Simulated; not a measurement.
# Cost against result

Saddle point of C$_{2}$H$_{10}$BN, singlet (CH₆BN ([BH2][NH][CH3]) + CH₄ → CH₅B ([BH2][CH3]) + CH₅N ([CH3][NH2]) (still joined by a long B–N bond); bonds formed: B1–C7, N2–H6; bonds broken: H6–C7; bonds weakened to dative contacts: B1–N2), PBE0-D4/def2-TZVP structure:

```xyz
14
angstrom
B -0.4663 0.8582 0.1094
N 0.5644 -0.0974 0.7956
C 0.1147 -1.3773 1.2936
H -0.2541 2.0175 0.3398
H -1.6019 0.4686 0.1622
H 0.5541 0.1430 -0.5456
C -0.0069 0.6579 -1.6622
H 1.2343 0.3603 1.3928
H -0.4476 -1.8931 0.5110
H 0.9602 -2.0132 1.5700
H -0.5510 -1.2803 2.1612
H -0.7910 1.3724 -1.9139
H -0.2414 -0.2826 -2.1669
H 0.9324 1.0660 -2.0469
```

Barriers are electronic and count from the start structure reached by relaxing down the imaginary mode.

Program: an electronic-structure code. Basis: as named in each row. Cores are frozen in the correlated methods. B3LYP uses VWN-RPA correlation. Extrapolation: Hartree–Fock as exp(−7.88 √X), correlation as X^−2.97.

Times are rough, for one single point on 4 threads of a shared host (Arm Neoverse V1).

The estimate by CCSD(T) at an estimated basis limit (MP2 extrapolated from triple and quadruple zeta, plus CCSD(T) − MP2 in triple zeta) is 227.3 kJ/mol.

| method | basis | time (s) | barrier (kJ/mol) | method less estimate |
| --- | --- | --- | --- | --- |
| HF | STO-3G | under 1 | 345.5 | 118.2 |
| PBE-D4 | STO-3G | under 1 | 221.8 | -5.5 |
| SPW92 | def2-SVP | under 1 | 139.4 | -87.9 |
| B3LYP-D4 | 6-31G | under 1 | 247.7 | 20.4 |
| PBE-D4 | def2-SVP | under 1 | 183.1 | -44.2 |
| PBE0-D4 | def2-SVP | under 1 | 195.3 | -32.0 |
| SPW92 | def2-TZVPP | 1 | 150.6 | -76.7 |
| PBE-D4 | def2-TZVPP | 2 | 192.9 | -34.4 |
| BLYP-D4 | def2-TZVPP | 2 | 226.6 | -0.7 |
| B3LYP-D4 | def2-TZVPP | 2 | 232.4 | 5.1 |
| BHLYP-D4 | def2-TZVPP | 2 | 248.2 | 20.9 |
| PBE0-D4 | def2-TZVPP | 2 | 203.3 | -24.0 |
| CAM-B3LYP-D4 | def2-TZVPP | 2 | 231.6 | 4.3 |
| wB97M-V | def2-SVP | 3 | 210.5 | -16.8 |
| r2SCAN-D4 | def2-TZVPP | 4 | 206.8 | -20.5 |
| r2SCAN0-D4 | def2-TZVPP | 4 | 212.7 | -14.6 |
| CCSD(T) | def2-SVP | 4 | 237.0 | 9.7 |
| B2PLYP | def2-TZVPP | 5 | 234.7 | 7.4 |
| PBE-QIDH | def2-TZVPP | 5 | 212.8 | -14.5 |
| RPA on PBE | def2-TZVPP | 5 | 232.5 | 5.2 |
| wB97X-V | def2-TZVPP | 6 | 222.8 | -4.5 |
| wB97M-V | def2-TZVPP | 7 | 222.2 | -5.1 |
| B97M-V | def2-TZVPP | 8 | 226.8 | -0.5 |
| MP2 | def2-QZVPP | 27 | 217.2 | -10.1 |
| CCSD(T) | def2-TZVPP | 130 | 228.9 | 1.6 |

All methods are single points on the PBE0-D4 structures.

No T1 diagnostic of these runs exceeds 0.012.

Labels in which every atom is bracketed show which atoms are joined, not bond orders.
